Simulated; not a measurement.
Question: Coherent X-ray form factor from a spherical all-electron density. Calculated with a radial shooting solver on a logarithmic mesh with Libxc functionals: non-relativistic Kohn-Sham, LB94 model potential, spin-polarised, spherical densities, point nucleus.

sin(theta)/lambda (1/angstrom),f0 (electrons)
0.05,63.840
0.1,63.366
0.15,62.591
0.2,61.537
0.25,60.233
0.3,58.712
0.4,55.170
0.5,51.213
0.6,47.110
0.8,39.238
1,32.458
1.25,25.802
1.5,21.013
2,15.552

The species is in the configuration that NIST lists as its ground one. Which atom or ion scatters so?

Answer: The francium ion Fr23+, [Kr] 4d10 4f14 5s2 5p2. Extrapolating in s^2 from the first two rows gives f0(0) = 64.0, near the electron count 64; among species with that count, the fall with angle is slower the higher Z, and the table is that of Z = 87; from so few rows the species is fixed only to a neighbour or two.

Timing: the calculation behind this took 0.33 s (wall time) on one thread (processor not recorded).
